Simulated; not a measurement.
Species: Kr IV. Configuration: [Ar] 3d10 4s2 4p3. Method: scalar-relativistic Kohn-Sham, LDA (Slater exchange, Perdew-Wang correlation), spin-unpolarised, spherical densities, point nucleus; computed with a radial shooting solver on a logarithmic mesh with Libxc functionals.

Unscreened Slater integrals over Kohn-Sham orbitals (cm^-1). Empty in this configuration: 4d.

\begin{tabular}{lr}
integral & value \\ \hline
F0(4p,4p) & 119060 \\
F2(4p,4p) & 63040 \\
F0(4p,4s) & 126170 \\
G1(4p,4s) & 85117 \\
F0(4p,3d) & 153860 \\
F2(4p,3d) & 34270 \\
G1(4p,3d) & 11658 \\
G3(4p,3d) & 10888 \\
F0(4p,3p) & 154200 \\
F2(4p,3p) & 33343 \\
G0(4p,3p) & 8527.0 \\
G2(4p,3p) & 9966.7 \\
F0(4p,4d) & 97768 \\
F2(4p,4d) & 47165 \\
G1(4p,4d) & 56806 \\
G3(4p,4d) & 34730 \\
F0(4s,4s) & 135010 \\
F0(4s,3d) & 171500 \\
G2(4s,3d) & 15206 \\
F0(4s,3p) & 171960 \\
G1(4s,3p) & 12656 \\
F0(4s,4d) & 101260 \\
G2(4s,4d) & 38172 \\
F0(3d,3d) & 363100 \\
F2(3d,3d) & 174550 \\
F4(3d,3d) & 109950 \\
F0(3d,3p) & 362760 \\
F2(3d,3p) & 174270 \\
G1(3d,3p) & 209550 \\
G3(3d,3p) & 130420 \\
F0(3d,4d) & 114480 \\
F2(3d,4d) & 18257 \\
F4(3d,4d) & 7631.6 \\
G0(3d,4d) & 6469.3 \\
G2(3d,4d) & 6798.9 \\
G4(3d,4d) & 4991.1 \\
F0(3p,3p) & 366250 \\
F2(3p,3p) & 183620 \\
F0(3p,4d) & 114390 \\
F2(3p,4d) & 17063 \\
G1(3p,4d) & 4913.6 \\
G3(3p,4d) & 4247.2 \\
F0(4d,4d) & 85536 \\
F2(4d,4d) & 44326 \\
F4(4d,4d) & 29261 \\
\end{tabular}

Derived for the open shells (J is the average intra-shell exchange parameter used in DFT+U). 4p: J = F2/5 = 12610 cm^-1.

Cost: the calculation behind this took 0.1 s of wall time on one thread (processor not recorded).
